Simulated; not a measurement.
Reaction (redistribution): `CN(C)P` + `O[SiH2][SiH2]CCl` → `P[SiH2]CCl` + `CN(C)[SiH2]O`

Isolated molecules relaxed with PBE0-D4/def2-TZVP; ΔE leaves out vibrations. CCSD(T)/CBS is the MP2 limit (def2-TZVPP, def2-QZVPP) plus CCSD(T) − MP2 in def2-TZVPP, frozen cores. DFT in def2-TZVPP. HSE06 is defined as in plane-wave codes. One conformer a species, not always the lowest.

CCSD(T)/CBS gives -117.2 kJ/mol.

Problem. Another level gave -111.4 kJ/mol. Which?
A. revPBE/def2-TZVPP
B. MP2/def2-TZVPP
C. B2PLYP/def2-TZVPP
D. HSE06/def2-TZVPP

Solution. D. HSE06 -111.4, MP2/def2-TZVPP -122.6, B2PLYP -116.0, revPBE -106.0 kJ/mol.

Problem. What do rigid-rotor, harmonic-oscillator terms from PBE0-D4/def2-TZVP frequencies (298.15 K, 1 bar) make of the CCSD(T)/CBS value? (An estimate is asked.)

Solution. The calculation gave: ΔZPE = +1.2 kJ/mol, ΔH = -116.4 kJ/mol, ΔS = -8 J/(mol·K), ΔG = -114.1 kJ/mol. Modes under 50 cm⁻¹ make the entropy rough.

Largest T1 diagnostic among the species: 0.012.

From BLYP to BHLYP (50 % exact exchange), in def2-TZVPP and without D4, ΔE moves by −6.2 kJ/mol. In def2-TZVPP, CCSD(T) changes the Hartree–Fock value by −3.7 kJ/mol (the triples alone add −0.3 kJ/mol) and MP2 changes it by −9.5 kJ/mol. Leaving LDA and LC-ωPBE aside and taking each functional with its dispersion term where it has one, the values, not all of them listed here, spread over 12.2 kJ/mol, from r2SCAN0-D4 to revPBE-D4. LDA lies −4.7 kJ/mol from PBE without D4.

CCSD(T)/CBS has its own doubt, a few kJ/mol and more with outer-core shells, so smaller differences from it don't rank the levels.

Wall-clock times of runs on species here (10 to 14 atoms): revPBE-D4/def2-TZVPP single point (4 runs), 1.7 to 3.2 s each; PBE0-D4/def2-TZVPP single point (4 runs), 2.3 to 5 s each; MP2/def2-QZVPP single point (4 runs), 20 to 32 s each; CCSD(T)/def2-TZVPP single point (4 runs), 95 s to 7 min each. They ran on 2 to 4 threads of various AMD EPYC and Arm Neoverse processors (where recorded). Some hosts were shared, so the times are rough. The program was a development build.
